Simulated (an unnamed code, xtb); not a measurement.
Species: TeF3 (charge +1, singlet). It need not be the lowest isomer of its formula. SMILES: F[Te+](F)F

Atoms: Te1, F2, F3, F4. Bonds: Te1-F2, Te1-F3, Te1-F4.

Optimised bond lengths (Å) and angles (degrees) at several levels: GFN1-xTB with xtb; GFN2-xTB with xtb; B3LYP-D3(BJ)/def2-TZVP with the unnamed code.

```json
[
 {"coordinate": "Te1-F2", "GFN1-xTB": "1.851", "GFN2-xTB": "1.869", "B3LYP-D3(BJ)/def2-TZVP": "1.827"},
 {"coordinate": "F2-Te1-F3", "GFN1-xTB": "95.8", "GFN2-xTB": "91.5", "B3LYP-D3(BJ)/def2-TZVP": "95.5"}
]
```
